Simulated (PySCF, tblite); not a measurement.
Compound: C2H7BrSSi3.
SMILES: `[SiH3]S[SiH2]C#C[SiH2]Br`

Jobs on this species (14 atoms, 112 electrons) with PySCF (density fitting) and tblite. Hardware of each: one thread of an Arm Neoverse N1, no GPU, shared host. The host was shared with other jobs, so the times are rough.

| level and settings | work | basis functions | SCF cycles | wall time |
| --- | --- | --- | --- | --- |
| wB97X-D/def2-SVPD | 8 singlets by full TDDFT, 3 Tamm–Dancoff triplets, polarisability, density and orbital grids written | 236 | ? | ? |
| PBE0/pcSseg-1 | shieldings, charges and field gradients, density and orbital grids written | 206 | ? | ? |
| GFN2-xTB | L-BFGS relaxation | – | – | – |
| GFN2-xTB | Hessian by finite differences | – | – | – |

**Question.** Fill in the missing figures.

**Answer.** 
- wB97X-D/def2-SVPD; 8 singlets by full TDDFT, 3 Tamm–Dancoff triplets, polarisability, density and orbital grids written: 2.2 min, 12 SCF cycles
- PBE0/pcSseg-1; shieldings, charges and field gradients, density and orbital grids written: 89 s, 12 SCF cycles
